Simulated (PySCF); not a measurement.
Method: ωB97X-D3(BJ)/def2-SVP // B3LYP-D3(BJ)/def2-SVP (PySCF 2.14.0). Isolated molecules, 0 K electronic values unless said otherwise. Delta-SCF ions had no search for a lower state. 

Reference species: pentasila[1.1.1]propellane `[SiH2]1[Si]23[SiH2][Si]12[SiH2]3` (neutral, multiplicity 1).

```yaml
HOMO: -9.04 eV
HOMO–LUMO gap: 8.15 eV
vertical ionisation energy (Delta-SCF): 8.77 eV
```

After one change: the HOMO falls by 0.75 eV; the HOMO–LUMO gap goes up by 4.26 eV; the vertical ionisation energy (Delta-SCF) increases by 0.96 eV.

Which change was made? The new species is one of these.
A. twistane `C1CC2CC3CCC2CC13`
B. [1.1.1]propellane `C1C23CC12C3`
C. diboryne with two imidazolylidenes `[B-](#[B-]c1[nH]cc[nH+]1)c1[nH]cc[nH+]1`
D. disilyne with silyl groups `[SiH3][Si]#[Si][SiH3]`

B, [1.1.1]propellane `C1C23CC12C3`
